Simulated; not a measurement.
Computed with an electronic-structure code on PBE0-D4/def2-TZVP structures; ΔE is electronic, products minus reactants. CCSD(T)/CBS is the MP2 limit (def2-TZVPP, def2-QZVPP) plus CCSD(T) − MP2 in def2-TZVPP, frozen cores. This one scheme is used for every species. Functionals use def2-TZVPP. Elements past krypton have def2 core potentials. For Sb outer-core shells are correlated without core-valence functions, which leaves a few kJ/mol of doubt a bond. Each species was taken in one conformer, which may not be the lowest.

Consider the cleavage of the Sb–Si bond: `SC[SiH2][SbH2]` + `C=N` → `C=[N][SbH2]` + `[SiH3]CS`.

CCSD(T)/CBS gives +0.63 eV.

Question: Another level gave +0.63 eV. Which?
A. PBE/def2-TZVPP
B. PBE0-D4/def2-TZVPP
C. SCS-MP2/def2-TZVPP
D. ωB97X-V/def2-TZVPP

Answer: A. PBE 0.63, PBE0-D4 0.70, ωB97X-V 0.58, SCS-MP2/def2-TZVPP 0.53 eV.

Largest T1 diagnostic among the species: 0.015.

In def2-TZVPP, CCSD(T) changes the Hartree–Fock value by +0.05 eV (the triples alone add −0.01 eV) and MP2 changes it by +0.06 eV. From PBE to PBE0 (25 % exact exchange), in def2-TZVPP and without D4, ΔE moves by +0.05 eV.

CCSD(T)/CBS has its own doubt, a few kJ/mol and more with outer-core shells, so smaller differences from it don't rank the levels.

Wall-clock times of runs on species here (5 to 11 atoms): PBE0-D4/def2-TZVPP single point (4 runs), 0.8 to 4.1 s each on 2 to 4 threads; PBE0-D4/def2-TZVP vibrational analysis (3 runs), 11 to 99 s each on 2 threads. The processor was Arm Neoverse V1 (where recorded). Some hosts were shared, and the program was a development build.
